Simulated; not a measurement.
Program: an electronic-structure code. Geometries: PBE0-D4/def2-TZVP. ΔE: electronic, gas phase. CCSD(T)/CBS adds triple-zeta CCSD(T) − MP2 to the extrapolated MP2 energy (def2 sets, frozen cores). DFT in def2-TZVPP. For Ga outer-core shells are correlated without core-valence functions, which leaves a few kJ/mol of doubt a bond. Scalar relativity is left out up to krypton. One conformer a species, not always the lowest.

Consider the formal exchange of groups at a Ga–Ga bond: `C[O][Ga]([F])[GaH2]` + `C=CNC` → `C=C[NH][GaH2]` + `C[O][Ga]([CH3])[F]`.

`C[O][Ga]([F])[GaH2]`:

```xyz
10

C     1.169    1.522    0.061
O     1.170    0.449    0.961
Ga    0.052   -0.932    0.840
F     0.373   -2.062    2.151
Ga   -1.722   -1.391   -0.802
H     2.143    1.599   -0.435
H     0.405    1.437   -0.728
H     0.985    2.461    0.594
H    -3.183   -0.887   -0.537
H    -1.392   -2.198   -2.105
```

`C=CNC`:

Z-matrix (Å, degrees):
```
C
N 1 1.442
H 1 1.092 2 109.3
H 1 1.099 2 113.8 3 -120.7
H 1 1.091 2 109.7 3 117.7
C 2 1.375 1 119.3 3 50.6
H 2 1.009 1 114.4 3 -169.0
C 6 1.334 2 127.0 1 151.7
H 6 1.088 2 113.2 1 -31.2
H 8 1.085 6 122.1 2 -3.4
H 8 1.081 6 120.2 2 175.0
```

`C=C[NH][GaH2]`:

Z-matrix (Å, degrees):
```
C
C 1 1.334
H 1 1.085 2 121.9
H 1 1.081 2 120.3 3 180.0
N 2 1.379 1 126.7 3 -0.0
H 2 1.088 1 119.5 3 -180.0
Ga 5 1.834 2 127.0 1 -180.0
H 5 1.010 2 113.3 1 0.0
H 7 1.558 5 115.5 2 -0.0
H 7 1.557 5 115.6 2 180.0
```

`C[O][Ga]([CH3])[F]`:

```xyz
11

C     0.948   -0.014   -1.723
O     0.292    1.055   -1.093
Ga   -0.525    0.913    0.473
C    -0.705   -0.651    1.613
F    -1.208    2.458    0.941
H     0.522   -0.176   -2.719
H     0.876   -0.962   -1.172
H     2.012    0.218   -1.845
H     0.086   -0.649    2.365
H    -1.666   -0.621    2.127
H    -0.631   -1.571    1.033
```

| level | ΔE (kJ/mol) | difference from CCSD(T)/CBS |
| --- | --- | --- |
| PBE0-D4 | -71.0 | 18.7 |
| CAM-B3LYP-D4 | -77.9 | 11.8 |
| ωB97M-V | -78.2 | 11.5 |
| PBE0 | -70.1 | 19.6 |
| CAM-B3LYP | -77.1 | 12.6 |
| LC-ωPBE | -80.2 | 9.5 |
| MP2/def2-SVP | -92.5 | -2.8 |
| HF/def2-TZVPP | -73.7 | 16.0 |
| HF/CBS(def2) | -73.8 | 15.9 |
| CCSD/CBS(def2) | -87.4 | 2.3 |
| CCSD(T)/CBS | -89.7 | 0 |

Largest T1 diagnostic among the species: 0.015.

From BLYP to BHLYP (50 % exact exchange), in def2-TZVPP and without D4, ΔE moves by −4.3 kJ/mol. Leaving LDA and LC-ωPBE aside and taking each functional with its dispersion term where it has one, the values, not all of them listed here, spread over 14.9 kJ/mol, from PBE-QIDH to revPBE-D4. LDA lies −6.2 kJ/mol from PBE without D4. At CCSD(T), def2-SVP lies +8.2 kJ/mol from the extrapolated value and def2-TZVPP +0.6 kJ/mol.

CCSD(T)/CBS has its own doubt, a few kJ/mol and more with outer-core shells, so smaller differences from it don't rank the levels.

Wall-clock times of runs on species here (10 to 11 atoms): revPBE-D4/def2-TZVPP single point (4 runs), 1.9 to 4.1 s each on 2 to 4 threads; PBE0-D4/def2-TZVPP single point (4 runs), 2.8 to 7.5 s each on 2 to 4 threads; CCSD(T)/def2-SVP single point (4 runs), 2.8 to 8 s each on 2 to 4 threads, plus one NVIDIA H100 GPU for 2 of the runs; B97M-V/def2-TZVPP single point (4 runs), 9 to 17 s each on 2 to 4 threads; PBE0-D4/def2-TZVP relaxation (4 runs), 8 to 49 s each on 2 to 4 threads, plus one NVIDIA H100 GPU for 2 of the runs; PBE0-D4/def2-TZVP vibrational analysis (4 runs), 83 s to 2.2 min each on 2 to 4 threads, plus one NVIDIA H100 GPU for 2 of the runs. The processor was AMD EPYC 7R13 (where recorded). Some hosts and some GPUs were shared, and the program was a development build.
